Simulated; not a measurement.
A set of 12 reactions (hydrogenolysis), with CCSD(T)/CBS values in kJ/mol:

| reaction | ΔE |
| --- | --- |
| `FC1([SeH])C[SiH2]1` + H₂ → `FC1C[SiH2]1` + H₂Se | -47.9 |
| `CBC(C)=S` + H₂ → `BC(C)=S` + CH₄ | -26.4 |
| `F[C@H]1C[C@@H](F)C1` + H₂ → `FC1CCC1` + H–F | -92.0 |
| `CC(F)=C=C[SiH3]` + H₂ → `C=C=C(C)F` + SiH₄ | -13.0 |
| `O[SiH](Cl)O[Si](F)(F)Cl` + H₂ → `O[Si@@H](Cl)O[Si@H](F)Cl` + H–F | 120.0 |
| `C=C(F)[SiH2]Cl` + H₂ → `C=C[SiH2]Cl` + H–F | -106.7 |
| `NC(F)([SiH3])S` + H₂ → `FC([SiH3])S` + NH₃ | -62.8 |
| `C#CC[SiH](F)Cl` + H₂ → `C#CC[SiH2]F` + HCl | 87.8 |
| `O[CH2][SnH2][OH]` + H₂ → `O[CH2][SnH3]` + H₂O | 5.3 |
| `CC(=O)/C=C\O` + H₂ → `O=C/C=C\O` + CH₄ | -37.4 |
| `OCCCS` + H₂ → `CCCS` + H₂O | -110.3 |
| `N#[C][Ga]([F])[F]` + H₂ → `C#N` + `[F][GaH][F]` | -3.0 |

Isolated molecules relaxed with PBE0-D4/def2-TZVP; ΔE leaves out vibrations. CCSD(T)/CBS adds triple-zeta CCSD(T) − MP2 to the extrapolated MP2 energy (def2 sets, frozen cores). This one scheme is used for every species. Double bonds are as drawn, so ΔE can hold a change between cis and trans. DFT in def2-TZVPP. B3LYP here is the variant with VWN-RPA as its local correlation; programs differ in this. def2 core potentials past Kr. For Ga, Se, Sn outer-core shells are correlated without core-valence functions, which leaves a few kJ/mol of doubt a bond. Scalar relativity is left out up to krypton. Each species was taken in one conformer, which may not be the lowest. Close contacts that the SMILES don't draw, and that count in the energies: S···B 2.24 Å in `CBC(C)=S`; S···B 2.13 Å in `BC(C)=S`.

Give the mean, mean absolute and largest difference (level minus CCSD(T)/CBS, kJ/mol) for: r2SCAN-D4, B3LYP-D4, ωB97X-V, B2PLYP, PBE, r2SCAN, MP2/def2-TZVPP, CCSD/def2-TZVPP, CCSD(T)/def2-TZVPP, HF/def2-QZVPP, MP2/def2-QZVPP, SCS-MP2/def2-QZVPP, HF/CBS(def2), MP2/CBS(def2). (Estimate.)

Computed: 
| level | mean | mean absolute | largest |
| --- | --- | --- | --- |
| r2SCAN-D4 | 5.7 | 6.2 | 21.6 |
| B3LYP-D4 | 2.1 | 5.0 | 16.9 |
| ωB97X-V | 2.2 | 5.4 | 16.6 |
| B2PLYP | -1.4 | 4.9 | 9.0 |
| PBE | -0.3 | 7.5 | 21.2 |
| r2SCAN | 4.5 | 6.0 | 21.3 |
| MP2/def2-TZVPP | 2.7 | 4.0 | 11.0 |
| CCSD/def2-TZVPP | -4.1 | 4.5 | -11.2 |
| CCSD(T)/def2-TZVPP | -0.4 | 2.9 | 5.7 |
| HF/def2-QZVPP | -11.9 | 13.8 | -37.6 |
| MP2/def2-QZVPP | 3.0 | 5.1 | 9.8 |
| SCS-MP2/def2-QZVPP | 0.6 | 1.8 | 4.6 |
| HF/CBS(def2) | -11.9 | 13.8 | -37.6 |
| MP2/CBS(def2) | 3.1 | 5.8 | 11.3 |

The largest T1 diagnostic in the set is 0.019, for `BC(C)=S` (customary mark 0.02).

CCSD(T)/CBS is a level of theory with its own doubt, and the functionals carry their triple-zeta basis error, so these figures describe this set and don't rank the functionals.

Wall-clock times of runs on species here (2 to 13 atoms): PBE0-D4/def2-TZVPP single point (33 runs), 0.05 to 5.5 s each on 2 to 4 threads, plus one NVIDIA H100 GPU for 2 of the runs; CCSD(T)/def2-QZVPP single point (11 runs), 0.15 to 33 s each on 2 to 4 threads, plus one NVIDIA H100 GPU for one of the runs; MP2/def2-QZVPP single point (22 runs), 3.8 to 48 s each on 2 to 4 threads, plus one NVIDIA H100 GPU for 2 of the runs; PBE0-D4/def2-TZVP vibrational analysis (23 runs), 0.15 s to 3.4 min each on 2 to 4 threads, plus one NVIDIA H100 GPU for one of the runs. They ran on various AMD EPYC, Arm Neoverse and Intel Xeon processors (where recorded). Some hosts and some GPUs were shared with other jobs. The program was a development build.
